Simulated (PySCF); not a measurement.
## Po (polonium, neutral) across methods

[Xe] 4f14 5d10 6s2 6p3 7s1, high-spin 5S determinant (an excited configuration). Calculation: PySCF 2.14, in aug-cc-pwCVDZ-PP with ECP60MDF; scalar relativity through the core potential.

```
 method  E (hartree)  mean ε 6s β (eV)  mean ε 6p α (eV)  mean ε 7s α (eV)  Σ⟨r²⟩ (bohr²)   ⟨S²⟩
 r2SCAN    -237.7196           -18.658            -9.334            -1.862          88.76  6.002
    PBE    -237.6368           -18.585            -8.795            -1.859          88.44  6.001
    LDA    -237.3067           -19.092            -8.906            -2.013          88.32  6.001
    UHF   -236.56978           -21.298           -12.879            -3.203          89.92  6.004
r2SCANh    -237.6992           -19.071            -9.753            -2.027          88.72  6.002
   PBE0    -237.6193           -19.602            -9.997            -2.278          88.54  6.001
  B3LYP    -237.6877           -19.636            -9.601            -2.133          88.62  6.001
wB97M-V    -237.5509           -21.846           -12.156            -3.447          88.82  6.002
```

Q: Estimate the same row for HSE06.

A: E (hartree) = -237.6153; mean ε 6s β (eV) = -19.260; mean ε 6p α (eV) = -9.561; mean ε 7s α (eV) = -1.981; Σ⟨r²⟩ (bohr²) = 88.65; ⟨S²⟩ = 6.001.

Energies and moments cover only the electrons outside the core potential. Spin-orbit coupling, which splits the p, d and f shells strongly at this Z, is absent. Spin-orbit coupling is strong in this species (close to jj coupling), so the high-spin LS determinant is a model state, not a physical level. The outer electron is Rydberg-like, and this basis confines it to a smaller radius and binds it less than a complete one would.
